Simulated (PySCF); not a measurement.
## A series of related compounds

GIAO PBE0/pcSseg-1 with x2c-TZVPall-2c (s decontracted) on the heavy atoms, X2C, PBE0-D3(BJ)/def2-SVP geometries, gas phase, PySCF. M is the heaviest atom of each compound, L the lightest kind of atom bonded to it; the spin change is spin–orbit less spin-free X2C; one conformer each, equivalent atoms averaged; a dash stands where the basis or a missing run makes a value unusable.

Known, with spin–orbit coupling:
```json
{"compound": "WS2(SMe)2", "M": "W", "σ(M), ppm": "250", "δ(M), ppm (reference)": "8186 (W(CO)6)", "L": "S", "σ(L), ppm": "-752.2", "spin change at L, ppm": "+26.1", "size of Vzz(M), au": "0.79", "ρ(M) less the first compound's, bohr⁻³": "–"}
```

Problem. Fill in the table for: WS2Me2; WS2(NH2)2.

Solution. 
| compound | M | σ(M), ppm | δ(M), ppm (reference) | L | σ(L), ppm | spin change at L, ppm | size of Vzz(M), au | ρ(M) less the first compound's, bohr⁻³ |
| --- | --- | --- | --- | --- | --- | --- | --- | --- |
| WS2Me2 | W | -374 | 8816 (W(CO)6) | C | 118.9 | -25.8 | 2.60 | +9.1 |
| WS2(NH2)2 | W | 1521 | 6905 (W(CO)6) | N | 106.5 | -19.5 | 1.95 | +3.8 |

Time and hardware: 6 timed runs behind this (inputs of 9 to 13 atoms) took 2 to 23 min of wall time each (median 6.7 min), on one thread of Arm Neoverse V1 or Arm Neoverse V2. The hosts were shared with other jobs.
